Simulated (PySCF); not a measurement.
Isomers of C3H12O2Si3, from PBE0-D3(BJ)/def2-SVP geometry optimisation, gas phase (PySCF 2.14.0). One conformer each, no zero-point energy, no frequencies.

Question: Which is lowest in electronic energy at this level?
A. `[CH2:1]=[CH:2][CH2:3][SiH:4]([O:5][SiH3:6])[O:7][SiH3:8]` with C1–C2–C3–Si4 -104°, C2–C3–Si4–O5 -59°, C3–Si4–O5–Si6 101°, C3–Si4–O7–Si8 -56°: A = 1210, B = 917.0, C = 742.5 MHz, dipole 0.79 D
B. `[CH3:1][C@@H:2]1[CH2:3][SiH2:4][O:5][Si@@H:6]1[O:7][SiH3:8]` with O5–Si6–O7–Si8 -3°, C1–C2–C3–Si4 -85°, C2–C3–Si4–O5 -29°, C3–Si4–O5–Si6 10°, Si4–O5–Si6–O7 127°: A = 1951, B = 831.7, C = 722.8 MHz, dipole 1.71 D
C. `[SiH3:1][O:2][SiH2:3][O:4][SiH2:5][CH:6]1[CH2:7][CH2:8]1` with Si1–O2–Si3–O4 -6°, O2–Si3–O4–Si5 54°, Si3–O4–Si5–C6 -31°, O4–Si5–C6–C7 -87°: A = 1431, B = 855.9, C = 563.5 MHz, dipole 1.48 D

Answer: B. That is `C[C@@H]1C[SiH2]O[Si@@H]1O[SiH3]`, 23.4 kcal/mol below the next.

| SMILES | mapped SMILES | E (Eh) | relative (kcal/mol) | relative (kJ/mol) | dipole (D) |
| --- | --- | --- | --- | --- | --- |
| C[C@@H]1C[SiH2]O[Si@@H]1O[SiH3] | [CH3:1][C@@H:2]1[CH2:3][SiH2:4][O:5][Si@@H:6]1[O:7][SiH3:8] | -1139.50429 | 0.0 | 0.0 | 1.71 |
| C=CC[SiH](O[SiH3])O[SiH3] | [CH2:1]=[CH:2][CH2:3][SiH:4]([O:5][SiH3:6])[O:7][SiH3:8] | -1139.46708 | 23.4 | 97.7 | 0.79 |
| [SiH3]O[SiH2]O[SiH2]C1CC1 | [SiH3:1][O:2][SiH2:3][O:4][SiH2:5][CH:6]1[CH2:7][CH2:8]1 | -1139.46210 | 26.5 | 110.8 | 1.48 |

As drawn, the highest has a three-membered ring, which the lowest lacks.

Run times: 3 timed runs behind this (PBE0-D3(BJ)/def2-SVP geometry optimisation; inputs of 20 atoms) needed 6.3 to 8.8 min of wall time each, on one thread of Intel Xeon Platinum 8488C (where recorded). Some hosts were shared, so the times are rough.
